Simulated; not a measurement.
Fm+, configuration [Rn] 5f12 7s1. All-electron calculation, Dirac Kohn-Sham, LDA (Slater exchange, Perdew-Wang correlation), spin-unpolarised, spherical densities, finite nucleus; open shells are shared between the two j in proportion to 2j + 1; Fermi nuclear charge, rms radius 5.89 fm (estimated from 0.836 A^(1/3) + 0.57 fm). Program: a radial shooting solver on a logarithmic mesh with Libxc functionals.

Normalised radial functions P(r) = r R(r) (large component), r in bohr:

r,5d5/2,6s1/2,7s1/2
0.001785,0.0001,0.1194,0.0381
0.002095,0.0002,0.1276,0.0407
0.002458,0.0003,0.1351,0.0431
0.002862,0.0005,0.1412,0.0450
0.003358,0.0007,0.1460,0.0465
0.003941,0.0011,0.1485,0.0473
0.004625,0.0018,0.1478,0.0471
0.005428,0.0027,0.1430,0.0456
0.006369,0.0042,0.1330,0.0424
0.007474,0.0065,0.1168,0.0372
0.008701,0.0097,0.0949,0.0302
0.01021,0.0147,0.0642,0.0205
0.01198,0.0221,0.0257,0.0082
0.01406,0.0329,-0.0198,-0.0063
0.0165,0.0484,-0.0703,-0.0224
0.01937,0.0703,-0.1220,-0.0389
0.02273,0.1004,-0.1692,-0.0539
0.02646,0.1384,-0.2028,-0.0647
0.03105,0.1898,-0.2181,-0.0695
0.03643,0.2534,-0.2038,-0.0649
0.04275,0.3277,-0.1538,-0.0489
0.05017,0.4074,-0.0673,-0.0213
0.05888,0.4826,0.0471,0.0152
0.0691,0.5372,0.1690,0.0540
0.08044,0.5507,0.2633,0.0840
0.09439,0.5022,0.3051,0.0971
0.1108,0.3710,0.2586,0.0821
0.13,0.1524,0.1168,0.0366
0.1525,-0.1337,-0.0914,-0.0299
0.179,-0.4364,-0.2982,-0.0956
0.2101,-0.6780,-0.4147,-0.1319
0.2446,-0.7729,-0.3753,-0.1179
0.287,-0.6704,-0.1611,-0.0479
0.3368,-0.3492,0.1650,0.0568
0.3952,0.1335,0.4688,0.1518
0.4638,0.6607,0.6017,0.1883
0.5443,1.0934,0.4749,0.1382
0.6387,1.3245,0.1101,0.0123
0.7436,1.3261,-0.3434,-0.1344
0.8726,1.1410,-0.7746,-0.2567
1.024,0.8544,-1.0325,-0.2957
1.202,0.5602,-1.0726,-0.2314
1.41,0.3215,-0.9336,-0.0779
1.655,0.1604,-0.6994,0.1265
1.942,0.0688,-0.4550,0.3345
2.261,0.0263,-0.2649,0.4960
2.653,0.0080,-0.1293,0.5993
3.113,0.0019,-0.0534,0.6220
3.654,0.0004,-0.0183,0.5697
4.288,0.0001,-0.0050,0.4632
5.032,0.0000,-0.0011,0.3324
5.905,0.0000,-0.0002,0.2080
6.874,0.0000,0.0000,0.1156
8.067,0.0000,0.0000,0.0527
9.466,0.0000,0.0000,0.0198
11.11,0.0000,0.0000,0.0060

5d5/2: eigenvalue -136.99 eV, 2 radial nodes at r = 0.142, 0.379 bohr, <r> = 0.756 bohr, 90 % of the charge inside 1.10 bohr. 6s1/2: eigenvalue -66.635 eV, 5 radial nodes at r = 0.0132, 0.0553, 0.143, 0.312, 0.664 bohr, <r> = 1.26 bohr, 90 % of the charge inside 1.79 bohr. 7s1/2: eigenvalue -9.876 eV, 6 radial nodes at r = 0.0131, 0.0553, 0.142, 0.310, 0.647, 1.50 bohr, <r> = 3.46 bohr, 90 % of the charge inside 5.02 bohr.

Cost: the calculation behind this took 0.27 s of wall time on one thread (processor not recorded).
